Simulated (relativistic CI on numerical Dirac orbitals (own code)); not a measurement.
Electric-dipole lines of Ac73+

Calculated at this level of theory: Dirac-Coulomb-Breit CI, KLI orbitals optimised for each configuration, a model potential for QED, unscaled Slater integrals (own radial code, finite nucleus).

CI space (outside the closed core [Ne]): 3s²3p⁴, 3s²3p³3d, 3s3p⁵, 3p⁶, 3s3p⁴3d, 3s3p³3d², 3p⁵3d, 3s²3p²3d4p, 3s²3p³4s, 3s3p³3d4s, 3p⁵4s, 3s²3p³4p, 3s²3p²3d², 3s²3p3d³, 3s3p²3d³, 3s²3p3d²4s, 3s²3p3d²4p, 3p⁴3d², 3p³3d³, 3p³3d²4s, 3p³3d²4p. Double excitations out of closed p, d and f shells are left out; levels of such configurations are missing from the list, as are those of other unlisted configurations, and high levels can miss mixing partners.

```
λ vac (Å)               Lower                Upper   A (s⁻¹)  E lower (Ry)  E upper (Ry)
   9.9706   3s²3p³3d ³D°2 [3]   3s²3p²3d² ³D1 [63]  2.22e+13        21.905       113.301
   9.9972  3s²3p²3d² ¹G4 [15]  3s²3p3d³ ¹F°3 [185]  2.55e+13        61.008       152.160
   10.038   3s²3p³3d ³F°3 [5]   3s²3p²3d² ³D2 [64]  2.46e+13        22.762       113.547
   10.055   3s²3p³3d ³F°4 [7]  3s²3p²3d² ³D3 [105]  2.53e+13        36.107       126.731
   10.057   3s²3p³3d ³D°3 [9]  3s²3p²3d² ³P2 [114]  2.56e+13        38.568       129.179
   10.061  3s²3p²3d² ¹G4 [15]  3s²3p3d³ ³F°4 [181]  2.63e+13        61.008       151.586
   10.083   3s²3p³3d ³F°3 [5]   3s²3p²3d² ³F3 [62]  3.16e+13        22.762       113.139
   10.099   3s²3p³3d ³D°2 [3]   3s²3p²3d² ³F2 [61]  1.40e+13        21.905       112.143
   10.117  3s²3p³3d ³D°1 [10]  3s²3p²3d² ¹D2 [117]  2.13e+13        39.685       129.761
   10.119      3s²3p⁴ ³P2 [1]   3s²3p³3d ³S°1 [32]  1.90e+13         0.000        90.054
   10.152   3s²3p³3d ³D°3 [9]  3s²3p²3d² ³F3 [110]  1.90e+13        38.568       128.328
   10.160   3s²3p³3d ³D°3 [9]  3s²3p²3d² ³F4 [109]  1.71e+13        38.568       128.260
   10.174   3s²3p³3d ³F°4 [7]  3s²3p²3d² ³F4 [100]  2.40e+13        36.107       125.677
   10.186   3s²3p³3d ³D°2 [8]  3s²3p²3d² ³F3 [103]  1.45e+13        36.902       126.362
   10.194      3s²3p⁴ ³P2 [1]   3s²3p³3d ³D°2 [31]  2.05e+13         0.000        89.393
   10.195      3s²3p⁴ ¹S0 [2]   3s²3p³3d ³D°1 [33]  1.88e+13         1.869        91.257
   10.239   3s²3p³3d ³F°4 [7]   3s²3p²3d² ³G5 [95]  1.06e+13        36.107       125.110
   10.295      3s²3p⁴ ³P2 [1]   3s²3p³3d ³D°3 [30]  1.31e+13         0.000        88.515
   10.557   3s²3p³3d ³D°2 [3]   3s²3p²3d² ⁵G3 [56]  8.32e+12        21.905       108.228
   23.628      3s²3p⁴ ³P2 [1]    3s²3p³3d ³D°3 [9]  1.35e+12         0.000        38.568
```

Terms are leading LS components. Brackets give the number of a level in order of energy, since labels repeat. The list gives strong lines, with weight on those to low levels, without lines whose two gauges differ by over a factor of 2.5, among the lowest 200 of 3382 levels, so that lines to higher ones, which can be the strongest, are missing. Levels whose partners in the same complex of configurations lie outside the list can be far off, and so can their lines. Rates are taken at the computed energies, electric ones in the length gauge.

At this charge energies of transitions that change n are usually good to better than 1 %, and those within a shell (Δn = 0) to a few per cent.

LS names give the leading component of a level, which can be under half, so a name can repeat, a term be missing and a line seem to break the LS rules.

Timing: the calculation behind this needed 2.4 s (wall time) on one thread of Intel Xeon Platinum 8375C (Ice Lake). The host was shared with other jobs.
